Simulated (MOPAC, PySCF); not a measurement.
Isomers of CH8Si3. Isolated molecules, 0 K electronic values unless said otherwise. One relaxed conformer stands for each flexible species; it need not be the lowest. Strings in code marks are SMILES.

Quantity: vertical ionisation energy (energy after one electron is removed minus that of the parent at the parent's geometry), in eV.

Level 1: ωB97X-D3(BJ)/def2-TZVP // PBE0-D3(BJ)/def2-TZVP (PySCF)
Level 2: B3LYP/6-31G* // PBE0-D3(BJ)/def2-TZVP (PySCF)
Level 3: PBE/6-31G* // PBE0-D3(BJ)/def2-TZVP (PySCF)
Level 4: minus the HOMO energy of PM3 // PBE0-D3(BJ)/def2-TZVP (MOPAC)

```
species                                          level 1  level 2  level 3  level 4
-----------------------------------------------  -------  -------  -------  -------
`C=[SiH][SiH2][SiH3]` (C–Si–Si–Si torsion 111°)      ___      ___     8.25     8.43
`[SiH2]=C([SiH3])[SiH3]`                            8.95     8.75     8.69     8.18
`C/[SiH]=[SiH]\[SiH3]`                              7.49     7.45     7.45     7.69
`[SiH2]=[SiH]C[SiH3]` (Si–Si–C–Si torsion 71°)      7.61     7.57     7.57     7.64
`C[SiH2][SiH]=[SiH2]` (C–Si–Si–Si torsion 105°)      ___      ___      ___     7.88
```

Problem. Complete the blanks.

Solution. 
- `C=[SiH][SiH2][SiH3]` (C–Si–Si–Si torsion 111°), level 1: 8.37
- `C=[SiH][SiH2][SiH3]` (C–Si–Si–Si torsion 111°), level 2: 8.23
- `C[SiH2][SiH]=[SiH2]` (C–Si–Si–Si torsion 105°), level 1: 7.68
- `C[SiH2][SiH]=[SiH2]` (C–Si–Si–Si torsion 105°), level 2: 7.64
- `C[SiH2][SiH]=[SiH2]` (C–Si–Si–Si torsion 105°), level 3: 7.65
